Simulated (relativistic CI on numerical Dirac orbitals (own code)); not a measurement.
## Hs6+ (6d2) in a crystal field

Calculated by Dirac-Coulomb-Breit CI, separate exchange-only KLI orbitals for each configuration, QED by a radiative potential, valence Slater integrals scaled by 0.9, one configuration in a parametric crystal field (own radial code). With so little scaling, terms lie 10 to 35 % too far apart, which can change the order of excited levels.

Field parameters in Wybourne normalisation: Oh B⁴₀ = 21Dq, B⁴₄ = √(5/14) B⁴₀. The field is a parameter set, without covalency.

S and J are read from ⟨S²⟩ = S(S + 1) and ⟨J²⟩ = J(J + 1) of each level; they are not fictitious spins.

Oh, 10Dq = 11150 cm⁻¹, the lowest 10 levels:

```json
{"E (cm⁻¹)": "0.0", "Degeneracy": "2", "Irrep": "E", "S": "0.91", "J": "2.09"}
{"E (cm⁻¹)": "1269", "Degeneracy": "3", "Irrep": "T2", "S": "0.87", "J": "2.13"}
{"E (cm⁻¹)": "16528", "Degeneracy": "1", "Irrep": "A1", "S": "0.84", "J": "1.63"}
{"E (cm⁻¹)": "17835", "Degeneracy": "3", "Irrep": "T1", "S": "0.99", "J": "3.06"}
{"E (cm⁻¹)": "20501", "Degeneracy": "3", "Irrep": "T2", "S": "0.89", "J": "3.12"}
{"E (cm⁻¹)": "23537", "Degeneracy": "1", "Irrep": "A2", "S": "1.00", "J": "3.00"}
{"E (cm⁻¹)": "26056", "Degeneracy": "2", "Irrep": "E", "S": "0.52", "J": "2.65"}
{"E (cm⁻¹)": "29571", "Degeneracy": "3", "Irrep": "T2", "S": "0.68", "J": "2.49"}
{"E (cm⁻¹)": "29886", "Degeneracy": "3", "Irrep": "T1", "S": "0.88", "J": "3.41"}
{"E (cm⁻¹)": "30270", "Degeneracy": "1", "Irrep": "A1", "S": "0.90", "J": "3.50"}
```

Oh, 10Dq = 37950 cm⁻¹, the lowest 10 levels:

```tsv
E (cm⁻¹)	Degeneracy	Irrep	S	J
0.0	2	E	0.92	2.39
1023	3	T2	0.90	2.45
13444	1	A1	0.84	2.85
14743	3	T1	0.99	3.16
21788	3	T2	0.37	3.27
23200	2	E	0.30	3.00
40427	1	A1	0.61	3.21
44046	1	A2	1.00	3.00
46302	3	T2	0.94	2.81
48496	3	T1	0.94	3.20
```

Oh, 10Dq = 29000 cm⁻¹, the lowest 10 levels:

| E (cm⁻¹) | Degeneracy | Irrep | S | J |
| --- | --- | --- | --- | --- |
| 0.0 | 2 | E | 0.92 | 2.31 |
| 1197 | 3 | T2 | 0.89 | 2.37 |
| 14287 | 1 | A1 | 0.83 | 2.68 |
| 15582 | 3 | T1 | 0.99 | 3.14 |
| 21934 | 3 | T2 | 0.47 | 3.25 |
| 23954 | 2 | E | 0.34 | 2.93 |
| 36462 | 1 | A2 | 1.00 | 3.00 |
| 38749 | 1 | A1 | 0.82 | 3.16 |
| 39281 | 3 | T2 | 0.90 | 2.75 |
| 41181 | 3 | T1 | 0.93 | 3.23 |

Oh, 10Dq = 20100 cm⁻¹, the lowest 16 levels:

| E (cm⁻¹) | Degeneracy | Irrep | S | J |
| --- | --- | --- | --- | --- |
| 0.0 | 2 | E | 0.92 | 2.20 |
| 1346 | 3 | T2 | 0.88 | 2.27 |
| 15366 | 1 | A1 | 0.83 | 2.36 |
| 16661 | 3 | T1 | 0.99 | 3.11 |
| 21696 | 3 | T2 | 0.66 | 3.22 |
| 24919 | 2 | E | 0.41 | 2.82 |
| 29528 | 1 | A2 | 1.00 | 3.00 |
| 33458 | 3 | T2 | 0.80 | 2.66 |
| 34747 | 3 | T1 | 0.92 | 3.28 |
| 34780 | 1 | A1 | 0.95 | 3.14 |
| 36327 | 2 | E | 0.90 | 3.53 |
| 40081 | 3 | T2 | 0.54 | 3.26 |
| 40241 | 3 | T1 | 0.90 | 2.32 |
| 46564 | 1 | A1 | 0.32 | 3.30 |
| 51745 | 2 | E | 0.87 | 3.15 |
| 54006 | 3 | T1 | 0.41 | 3.94 |

The free-ion ground term has S = 1. Every field shown keeps that spin.

Levels of this model without a field, named by their leading LS term: 3F_2 0, 3P_0 16588, 3F_3 18292, 3P_2 27031, 3F_4 28013, 3P_1 29567, 1G_4 44941, 3P_2 49290 cm⁻¹.
